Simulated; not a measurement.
A set of 12 reactions (ligand exchange), with CCSD(T)/CBS values in kJ/mol:

```json
{"reaction": "`N[SiH2][SiH](O)S` + CH₃OH → `CO[SiH](O)S` + `N[SiH3]`", "ΔE": "-119.4"}
{"reaction": "`[SiH3]C([SiH3])I` + `O[Si](O)(F)O[SiH3]` → `O[Si](F)(O[SiH3])O[SiH3]` + `[SiH3]CI`", "ΔE": "-95.3"}
{"reaction": "`CC[Si]F` + H₂S → `CC[Si]S` + H–F", "ΔE": "52.1"}
{"reaction": "`FB[SiH3]` + `OB(S)S` → `[SiH3]OB(S)S` + `BF`", "ΔE": "-117.2"}
{"reaction": "`[CH3][In]([Cl])[Br]` + HBr → `[Cl][In]([Br])[Br]` + CH₄", "ΔE": "-133.1"}
{"reaction": "`C=N[SiH2]S` + `O[SiH3]` → `C=N[SiH2]O[SiH3]` + H₂S", "ΔE": "-61.5"}
{"reaction": "`[BH2][GeH]([CH3])[CH3]` + HCl → `[CH3][GeH]([CH3])[Cl]` + BH₃", "ΔE": "-99.1"}
{"reaction": "`[SiH3][GeH2][GaH2]` + CH₃OH → `C[O][GaH2]` + `[SiH3][GeH3]`", "ΔE": "-22.8"}
{"reaction": "`[OH][GeH2][SiH](O)O` + `N[SiH3]` → `[OH][GeH2][NH][SiH3]` + `O[SiH2]O`", "ΔE": "-25.6"}
{"reaction": "`C[O][Al]([OH])[Br]` + H–F → `[OH][Al]([F])[Br]` + CH₃OH", "ΔE": "-45.2"}
{"reaction": "`P[SiH2]CCl` + H₂Se → `P[SiH2][SeH]` + `CCl`", "ΔE": "-71.2"}
{"reaction": "`B[SiH2]B(C)[SiH3]` + `CCCO` → `BOCCC` + `CB([SiH3])[SiH3]`", "ΔE": "-165.1"}
```

Isolated molecules relaxed with PBE0-D4/def2-TZVP; ΔE leaves out vibrations. CCSD(T)/CBS adds triple-zeta CCSD(T) − MP2 to the extrapolated MP2 energy (def2 sets, frozen cores). This one scheme is used for every species. Functionals use def2-TZVPP. B3LYP here is the variant with VWN-RPA as its local correlation; programs differ in this. def2 core potentials past Kr. For Br, Ga, Ge, I, In, Se outer-core shells are correlated without core-valence functions, which leaves a few kJ/mol of doubt a bond. Scalar relativity is left out up to krypton. One conformer a species, not always the lowest.

Task: Give the mean, mean absolute and largest difference (level minus CCSD(T)/CBS, kJ/mol) for: r2SCAN-D4, ωB97X-V, B2PLYP, PBE, r2SCAN, B3LYP, HF/def2-TZVPP, MP2/def2-TZVPP, SCS-MP2/def2-TZVPP, CCSD/def2-TZVPP, CCSD(T)/def2-TZVPP, MP2/def2-QZVPP, HF/CBS(def2), MP2/CBS(def2). (Best estimate.)

Result: The calculation gave: 
```csv
level,mean,mean absolute,largest
r2SCAN-D4,1.4,3.7,9.9
ωB97X-V,0.4,4.0,11.3
B2PLYP,-3.0,4.6,9.6
PBE,9.6,11.4,30.1
r2SCAN,1.3,4.1,10.6
B3LYP,-1.1,5.9,14.3
HF/def2-TZVPP,-14.5,18.7,-33.9
MP2/def2-TZVPP,-3.4,5.2,-9.2
SCS-MP2/def2-TZVPP,-5.3,6.9,-12.2
CCSD/def2-TZVPP,-1.3,3.8,8.2
CCSD(T)/def2-TZVPP,-0.1,2.6,5.8
MP2/def2-QZVPP,-3.7,4.8,-10.7
HF/CBS(def2),-15.6,20.4,-36.5
MP2/CBS(def2),-3.3,4.8,-10.5
```

The largest T1 diagnostic in the set is 0.015, for `B[SiH2]B(C)[SiH3]` (customary mark 0.02).

CCSD(T)/CBS is a level of theory with its own doubt, and the functionals carry their triple-zeta basis error, so these figures describe this set and don't rank the functionals.

Wall-clock times of runs on species here (2 to 15 atoms): PBE0-D4/def2-TZVPP single point (43 runs), 0.15 to 13 s each on 2 to 4 threads, plus one NVIDIA H100 GPU for 2 of the runs; CCSD(T)/def2-QZVPP single point (14 runs), 0.75 to 87 s each on 2 to 4 threads, plus one NVIDIA H100 GPU for 3 of the runs; MP2/def2-QZVPP single point (29 runs), 4.3 to 43 s each on 2 to 4 threads, plus one NVIDIA H100 GPU for 4 of the runs; PBE0-D4/def2-TZVP vibrational analysis (32 runs), 1.2 s to 6.8 min each on 2 to 4 threads, plus one NVIDIA H100 GPU for 2 of the runs. They ran on various AMD EPYC, Arm Neoverse and Intel Xeon processors (where recorded). Some hosts and some GPUs were shared, so the times are rough. The program was a development build.
